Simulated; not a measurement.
A set of 12 reactions (ligand exchange), with CCSD(T)/CBS values in kJ/mol:

```csv
reaction,ΔE
`O=C[Te][SiH2][AlH2]` + `C[SiH2]N` → `C[SiH2][NH][AlH2]` + `O=C[Te][SiH3]`,-78.0
`N[SiH2]S` + `[OH][SnH3]` → `N[SiH2][O][SnH3]` + H₂S,-68.3
`FCN[SiH3]` + `N[SiH2]S` → `N[SiH2]S[SiH3]` + `NCF`,-24.5
`N[SiH2]C(Cl)Cl` + `N[SiH](O)F` → `N[SiH2]O[SiH](N)F` + `ClCCl`,-123.2
`O=CBO[SiH3]` + HBr → `O=CBBr` + `O[SiH3]`,61.2
`[CH3][SnH]([OH])[OH]` + HBr → `[CH3][SnH]([OH])[Br]` + H₂O,-88.9
`CC/C=[CH]/[AlH2]` + `OCS[SiH3]` → `[AlH2][O]CS[SiH3]` + `C=CCC`,-149.3
`[GeH3][SiH2][GeH3]` + NH₃ → `N[SiH2][GeH3]` + GeH₄,-12.9
`[SiH3]OB(O[SiH3])O[SiH3]` + `NB[SeH]` → `[SiH3]NB[SeH]` + `OB(O[SiH3])O[SiH3]`,59.4
`[CH3][Nb](=[O])([OH])[F]` + HCl → `[O]=[Nb]([OH])([F])[Cl]` + CH₄,-172.3
`C[SiH3]` + `[OH][Zn][O][SiH3]` → `[SiH3][O][Zn][O][SiH3]` + CH₄,-114.0
`N[Si](F)(Cl)Cl` + NH₃ → `N[Si](N)(Cl)Cl` + H–F,70.3
```

Gas-phase electronic energies from the program, PBE0-D4/def2-TZVP geometries. CBS: MP2 limit from def2 TZ/QZ plus the TZ coupled-cluster correction, frozen cores. This one scheme is used for every species. DFT in def2-TZVPP. B3LYP here is the variant with VWN-RPA as its local correlation; programs differ in this. Elements past krypton have def2 core potentials. For Br, Ge, Nb, Se, Sn, Te outer-core shells are correlated without core-valence functions, which leaves a few kJ/mol of doubt a bond. Scalar relativity is left out up to krypton. Each species was taken in one conformer, which may not be the lowest. Close contacts that the SMILES don't draw, and that count in the energies: Al···Te 2.86 Å in `O=C[Te][SiH2][AlH2]`; S···Al 2.50 Å in `[AlH2][O]CS[SiH3]`.

Q: Give the mean, mean absolute and largest difference (level minus CCSD(T)/CBS, kJ/mol) for: PBE0-D4, B3LYP-D4, ωB97M-V, B2PLYP, r2SCAN, B3LYP, HF/def2-TZVPP, MP2/def2-TZVPP, CCSD/def2-TZVPP, CCSD(T)/def2-TZVPP, HF/def2-QZVPP, MP2/def2-QZVPP, SCS-MP2/def2-QZVPP, HF/CBS(def2). (Best estimate.)

A: The calculation gave: 
| level | mean | mean absolute | largest |
| --- | --- | --- | --- |
| PBE0-D4 | 2.3 | 6.2 | 15.6 |
| B3LYP-D4 | -0.3 | 3.3 | -7.6 |
| ωB97M-V | 0.7 | 2.8 | 7.0 |
| B2PLYP | -0.7 | 5.3 | -13.2 |
| r2SCAN | 0.6 | 4.2 | -10.6 |
| B3LYP | 1.0 | 6.1 | -12.5 |
| HF/def2-TZVPP | -6.3 | 15.2 | -36.2 |
| MP2/def2-TZVPP | -2.4 | 3.1 | -10.9 |
| CCSD/def2-TZVPP | 0.1 | 4.4 | -9.6 |
| CCSD(T)/def2-TZVPP | 0.6 | 2.2 | 7.8 |
| HF/def2-QZVPP | -6.7 | 16.3 | -38.1 |
| MP2/def2-QZVPP | -2.9 | 3.1 | -11.4 |
| SCS-MP2/def2-QZVPP | -2.8 | 4.7 | -14.0 |
| HF/CBS(def2) | -6.7 | 16.4 | -38.4 |

The largest T1 diagnostic in the set is 0.022, for `[O]=[Nb]([OH])([F])[Cl]` (customary mark 0.02).

CCSD(T)/CBS is a level of theory with its own doubt, and the functionals carry their triple-zeta basis error, so these figures describe this set and don't rank the functionals.

Wall times of runs on species here (2 to 16 atoms): PBE0-D4/def2-TZVPP single point (44 runs), 0.15 to 14 s each on 2 to 4 threads, plus one NVIDIA H100 GPU for 4 of the runs; CCSD(T)/def2-QZVPP single point (11 runs), 0.75 s to 1.9 min each on 2 to 4 threads, plus one NVIDIA H100 GPU for one of the runs; MP2/def2-QZVPP single point (30 runs), 4.3 s to 1.9 min each on 2 to 4 threads, plus one NVIDIA H100 GPU for 3 of the runs; PBE0-D4/def2-TZVP vibrational analysis (34 runs), 0.8 s to 4.5 min each on 2 to 4 threads, plus one NVIDIA H100 GPU for 3 of the runs. They ran on various AMD EPYC, Arm Neoverse and Intel Xeon processors (where recorded). Some hosts and some GPUs were shared, and the program was a development build.
